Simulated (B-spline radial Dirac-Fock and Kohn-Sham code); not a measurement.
## X-ray scattering factor of Md⁶⁴⁺

System: mendelevium as Md⁶⁴⁺, [Kr] 4d1.

Level of theory: relativistic Hartree-Fock (Dirac-Fock) wave functions, averaged over the configuration; a radial B-spline solver. f₀ is the Fourier transform of the spherical electron density, S the Waller-Hartree incoherent function, and s = sin θ/λ. The electron scattering factor follows from the Mott-Bethe formula f_e = 0.023934 Å⁻¹·(Z − f₀)/s².

```tsv
s (Å⁻¹)	f₀	S	f_e (Å)
0	37.000	0.000	–
0.07	36.962	0.037	312.793
0.09	36.937	0.061	189.294
0.11	36.906	0.091	126.779
0.14	36.848	0.147	78.337
0.18	36.750	0.243	47.462
0.22	36.627	0.361	31.833
0.28	36.400	0.578	19.721
0.34	36.121	0.842	13.433
0.43	35.612	1.316	8.464
0.53	34.927	1.938	5.630
0.66	33.874	2.865	3.688
0.82	32.373	4.129	2.443
1.02	30.281	5.796	1.627
1.27	27.521	7.877	1.090
1.58	24.186	10.322	0.736
1.96	20.603	13.031	0.501
2.44	17.077	15.935	0.337
3.04	13.895	18.785	0.226
3.78	10.961	21.551	0.151
4.7	8.207	24.404	0.101
5.85	6.112	27.247	0.066
7.28	4.929	29.787	0.043
```

f₀ starts at the number of electrons, 37, and has fallen to half at s ≈ 2.25 Å⁻¹. The sum of ⟨r²⟩ over the electrons is 1.054 bohr². For an ion f_e diverges as s goes to zero, because of the net charge.

Values without a named source are computed, but for edge energies of neutral atoms, which are taken from tables.
